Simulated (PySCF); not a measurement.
Calculation: CAM-B3LYP-D3(BJ)/def2-TZVP // CAM-B3LYP-D3(BJ)/def2-SVP (PySCF 2.14.0). Gas-phase values, no solvent. One relaxed conformer stands for a flexible species; it need not be the lowest. Delta-SCF ions had no search for a lower state. 

Reference species (SMILES): `[N](C)([In]([N](C)C)[N](C)C)C` (neutral, multiplicity 1).

```
Item                                     Result
--------------------------------------  -------
vertical ionisation energy (Delta-SCF)  7.41 eV
HOMO–LUMO gap                           7.40 eV
```

Changed species: `[InH3]` (3 of 3 N(CH3)2 replaced by H; the reference has 0 of 3 N(CH3)2 replaced by H).

Problem. What does the change do to the vertical ionisation energy (Delta-SCF) and HOMO–LUMO gap?

Solution. the vertical ionisation energy (Delta-SCF) rises by 3.28 eV, to 10.69 eV; the HOMO–LUMO gap rises by 1.02 eV, to 8.42 eV.
